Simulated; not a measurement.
Gas-phase electronic energies from the program, PBE0-D4/def2-TZVP geometries. CCSD(T)/CBS is the MP2 limit (def2-TZVPP, def2-QZVPP) plus CCSD(T) − MP2 in def2-TZVPP, frozen cores. This one scheme is used for every species. Functionals use def2-TZVPP. B3LYP here is the variant with VWN-RPA as its local correlation; programs differ in this. One conformer a species, not always the lowest.

Consider the cleavage of the Si–Si bond: `C=C[SiH](F)[SiH2]F` + H–F → `C=C[SiH](F)F` + `F[SiH3]`.

`C=C[SiH](F)[SiH2]F`:

```xyz
12

C    -1.332   -1.576   -1.094
C    -0.141   -1.252   -0.596
Si    0.511    0.478   -0.615
F    -0.522    1.401   -1.434
Si    0.664    1.362    1.565
F     1.583    0.363    2.429
H    -1.978   -0.834   -1.554
H    -1.709   -2.594   -1.069
H     0.469   -2.032   -0.143
H     1.827    0.541   -1.306
H    -0.670    1.436    2.216
H     1.298    2.707    1.601
```

H–F:

Cartesian coordinates in Å:
```
F -0.427 0.130 -0.112
H 0.427 -0.130 0.112
```

`C=C[SiH](F)F`:

Z-matrix (Å, degrees):
```
Si
C 1 1.838
F 1 1.589 2 110.2
F 1 1.590 2 108.6 3 -117.6
H 1 1.476 2 115.1 3 121.1
C 2 1.331 1 122.2 3 122.3
H 2 1.089 1 119.1 3 -58.4
H 6 1.086 2 121.7 1 -0.8
H 6 1.086 2 122.1 1 179.5
```

`F[SiH3]`:

```xyz
5

F    -1.221    0.955   -0.168
Si    0.032   -0.025    0.004
H     0.735   -0.115   -1.296
H    -0.471   -1.356    0.418
H     0.925    0.540    1.042
```

| level | ΔE (kJ/mol) | difference from CCSD(T)/CBS |
| --- | --- | --- |
| PBE-D4 | -147.6 | 25.2 |
| r2SCAN-D4 | -172.4 | 0.4 |
| PBE0-D4 | -155.3 | 17.5 |
| B3LYP-D4 | -171.0 | 1.8 |
| ωB97X-V | -173.0 | -0.2 |
| ωB97M-V | -179.5 | -6.7 |
| B2PLYP | -182.4 | -9.6 |
| PBE | -153.1 | 19.7 |
| r2SCAN | -174.1 | -1.3 |
| PBE0 | -160.4 | 12.4 |
| B3LYP | -179.7 | -6.9 |
| HF/def2-TZVPP | -204.7 | -31.9 |
| MP2/def2-TZVPP | -181.0 | -8.2 |
| SCS-MP2/def2-TZVPP | -186.1 | -13.3 |
| CCSD/def2-TZVPP | -179.9 | -7.1 |
| CCSD(T)/def2-TZVPP | -176.0 | -3.2 |
| HF/def2-QZVPP | -207.1 | -34.3 |
| MP2/def2-QZVPP | -180.0 | -7.2 |
| SCS-MP2/def2-QZVPP | -185.1 | -12.3 |
| HF/CBS(def2) | -207.5 | -34.7 |
| MP2/CBS(def2) | -177.8 | -5.0 |
| CCSD/CBS(def2) | -176.7 | -3.9 |
| CCSD(T)/CBS | -172.8 | 0 |

Largest T1 diagnostic among the species: 0.012.

The D4 term adds +8.7 kJ/mol with B3LYP and +5.1 kJ/mol with PBE0; it sums over pairs of atoms, weighted by their polarisabilities, and B3LYP, whose exchange is more repulsive, gets the larger term. In def2-TZVPP, CCSD(T) changes the Hartree–Fock value by +28.7 kJ/mol (the triples alone add +3.9 kJ/mol) and MP2 changes it by +23.7 kJ/mol.

CCSD(T)/CBS has its own doubt, a few kJ/mol and more with outer-core shells, so smaller differences from it don't rank the levels.

Wall times of runs on species here (2 to 12 atoms): PBE0-D4/def2-TZVPP single point (4 runs), 0.15 to 4.4 s each on 2 threads, plus one NVIDIA H100 GPU for one of the runs; B3LYP-D4/def2-TZVPP single point (4 runs), 0.25 to 7 s each on 2 threads, plus one NVIDIA H100 GPU for one of the runs; wB97X-V/def2-TZVPP single point (4 runs), 0.4 to 13 s each on 2 threads, plus one NVIDIA H100 GPU for one of the runs; wB97M-V/def2-TZVPP single point (4 runs), 0.55 to 19 s each on 2 threads, plus one NVIDIA H100 GPU for one of the runs; PBE0-D4/def2-TZVP vibrational analysis (3 runs), 1.2 s to 3.5 min each on 2 threads; MP2/def2-QZVPP single point (2 runs), 4.5 to 32 s each on 2 threads, plus one NVIDIA H100 GPU for one of the runs. The processor was AMD EPYC 7R13 (where recorded). Some hosts and some GPUs were shared with other jobs. The program was a development build.
